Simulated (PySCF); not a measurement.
# Static response to an electric field

mer-Mo(C2H4)3(CO)3, C9H12MoO3 (singlet state).
Geometry (PBE0-D3(BJ)/def2-SVP, Å), atoms numbered from 1 in this order:
```
atom  x, y, z in Å
Mo1   -0.3170    0.0612   -0.0321
C2    -0.2100    0.2988    2.2751
C3    -0.4506   -1.0557    1.9985
H4     0.7821    0.6173    2.6057
H5    -1.0257    0.9334    2.6323
H6    -1.4522   -1.4694    2.1439
H7     0.3567   -1.7837    2.1137
C8     0.1933    0.4180   -2.2099
C9    -1.1913    0.6495   -2.0867
H10    0.8653    1.2732   -2.3327
H11    0.5375   -0.4979   -2.7003
H12   -1.9054   -0.0915   -2.4584
H13   -1.5771    1.6735   -2.0924
C14    1.8558   -1.0436   -0.0946
C15    2.1003    0.2805    0.1880
H16    1.8632   -1.7906    0.7018
H17    1.9673   -1.4255   -1.1109
H18    2.4112    0.9695   -0.5994
H19    2.3055    0.5992    1.2121
C20   -2.2595    0.3739    0.1933
O21   -3.3861    0.5534    0.3325
C22   -0.0030    2.0491    0.2577
O23    0.1598    3.1711    0.4206
C24   -0.7367   -1.8612   -0.5481
O25   -0.9934   -2.9388   -0.8391
```

Level: B3LYP/def2-SVPD (PySCF), static field, nuclei fixed, core orbitals frozen in the response. The polarisability tensor in these axes (au):

```
x   165.21   0.56   0.06
y     0.56 166.95   1.05
z     0.06   1.05 162.43
```

Question: Give the principal values, the mean and the anisotropy Δα = √{½[(α1 − α2)² + (α2 − α3)² + (α1 − α3)²]}.

Answer: Principal values 162.20, 165.06 and 167.33 au; mean 164.86 au = 24.43 Å³ = 27.18 × 10⁻⁴⁰ C²·m²/J; Δα = 4.45 au (3 % of the mean).

Question: What is the dipole moment, and where does it point?

Answer: (2.29, -0.49, 0.30) D, 2.36 D in size, pointing from the negative to the positive side. Measured along this direction, the outermost atoms are O21 at the negative end and H16 and H19 at the positive end.

Question: Estimate the molar refractivity from the static electronic polarisability.

Answer: Lorentz–Lorenz: R = (4π/3)N_A α = 2.5225 cm³/(mol·Å³) × 24.43 Å³ = 61.6 cm³/mol, in the limit of long wavelengths.

Question: Refractivity n − 1 of an ideal gas of it at 298.15 K and 1 atm, from the electronic α?

Answer: N = p/kT = 2.4615 × 10¹⁹ cm⁻³, so n − 1 = 2π × N × 24.43 × 10⁻²⁴ cm³ = 3778 × 10⁻⁶ at long wavelengths, for an ideal gas.

Question: Orientational against electronic polarisability at 250 K (dilute gas, rigid molecules)?

Answer: In Gaussian units μ²/3kT = 53.97 Å³ against 24.43 Å³, a ratio of 2.21; the Debye molar polarisation (4π/3)N_A(α + μ²/3kT) is 197.8 cm³/mol, leaving out the vibrational part.

Question: Rayleigh depolarisation ratio (linearly polarised light, static tensor)?

Answer: ρ = 3Δα²/(45ᾱ² + 4Δα²) = 59.4/(1223106 + 79.2) = 4.85e-05.

Isolated species at its PBE0-D3(BJ)/def2-SVP geometry, gas phase. Atoms past krypton carry effective core potentials; spin–orbit coupling is left out.

The TDDFT B3LYP/def2-SVPD run behind this (25 atoms in its input) took 2.1 min of wall time on 2 threads of AMD EPYC 9R45, with a peak memory of 2.8 GiB. The host was shared with other jobs.
